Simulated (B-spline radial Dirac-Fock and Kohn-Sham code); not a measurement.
**Electron momentum distribution of Bk⁹⁶⁺: Compton profiles**

System: the Bk⁹⁶⁺ ion, 1s1.

Input of the calculation (task.json; shells as n, l, electrons):

```json
{"items": [{
  "Z": 97,
  "q": 96,
  "cfg": [[1, 0, 1]],
  "A": 247,
  "rrms": 5.8153,
  "do": ["scatter"],
  "s": [0.0, 0.05, 0.06, 0.07, 0.09, 0.11, 0.13, 0.16, 0.2, 0.24, 0.29, 0.36, 0.43, 0.53, 0.64, 0.78, 0.95, 1.15, 1.4, 1.71, 2.07, 2.52, 3.06],
  "pz": [0, 0.1, 0.2, 0.3, 0.4, 0.5, 0.6, 0.8, 1.0, 1.2, 1.4, 1.6, 1.8, 2.0, 2.5, 3.0, 4.0, 5.0, 7.0, 10.0, 15.0, 20.0, 30.0, 40.0, 60.0, 100.0],
  "hv_scatter": [1000, 8047.8, 10000, 17479.3, 20000, 30000, 200000, 1000000]
}]}
```

Command: `python xray_run.py task.json out`

Method: the impulse approximation on Dirac-Fock orbitals of the configuration average with a finite nucleus. Computed with a radial B-spline solver. pz is in atomic units of momentum; subshell profiles are per electron, for a selection of subshells; open shells are spread over both j values by their weights.

```
 pz   J total  J 1s1/2
  0  0.006729  0.00673
  3  0.006715  0.00672
  4  0.006705  0.00670
  5  0.006691  0.00669
  7  0.006655  0.00665
 10  0.006578  0.00658
 15  0.006397  0.00640
 20  0.006155  0.00615
 30  0.005535  0.00553
 40  0.004813  0.00481
 60  0.003384  0.00338
100  0.001479  0.00148
```

J(0) = 0.006729. The 1s1/2 subshell gives the largest part, 100 %.

Mean momentum ⟨p⟩ by subshell (a.u.): 1s1/2 125.
